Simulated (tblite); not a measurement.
Calculated harmonic vibrations of the isolated species, GFN2-xTB (tblite), most abundant isotopes, no scaling. Against measured fundamentals such values can be off by several per cent, at times by over 20. Modes of hydrogen on boron, magnesium, silicon and sulfur can be 10 to 20 % off. One conformer each. Thermal functions are those of the rigid rotor and harmonic oscillator, without mixing of conformers.

Question: Order these by their heat capacity Cp at 298.15 K, highest first (J/(mol K)).
A. `c12c(C=C[SiH2]1)c(S)ccc2`
B. `N#CC#[C][MgH]`
C. `C=CBOC`
D. `[N-]=C=O`
E. `CC(=S)c1cccnc1`

Answer: A (170.5), E (136.9), C (99.7), B (96.0), D (39.4).

| SMILES | atoms | mass (u) | symmetry number | modes under 300 cm⁻¹ | ZPE (kJ/mol) | S translation (J/(mol K)) | S rotation | S vibration | S | Cp |
| --- | --- | --- | --- | --- | --- | --- | --- | --- | --- | --- |
| Sc1cccc2c1C=C[SiH2]2 | 18 | 164.01 | 1 | 5 | 325.7 | 172.5 | 127.1 | 99.8 | 399.4 | 170.5 |
| CC(=S)c1cccnc1 | 16 | 137.03 | 1 | 4 | 314.3 | 170.2 | 122.8 | 90.5 | 383.5 | 136.9 |
| C=CBOC | 12 | 70.06 | 1 | 4 | 249.0 | 161.9 | 105.7 | 62.7 | 330.2 | 99.7 |
| N#CC#[C][MgH] | 6 | 75.00 | 1 | 6 | 54.5 | 162.7 | 78.6 | 85.9 | 327.3 | 96.0 |
| [N-]=C=O | 3 | 42.00 | 1 | 0 | 29.1 | 155.5 | 60.3 | 4.9 | 220.7 | 39.4 |

Entropies and Cp are for 298.15 K and 1 bar.

Run times: 4 of the runs behind this (GFN2-xTB harmonic vibrations; inputs of 3 to 18 atoms) needed 0.02 to 4 s of wall time each, on one thread of various Arm Neoverse and Intel Xeon processors. The hosts were shared with other jobs, which can slow a run.
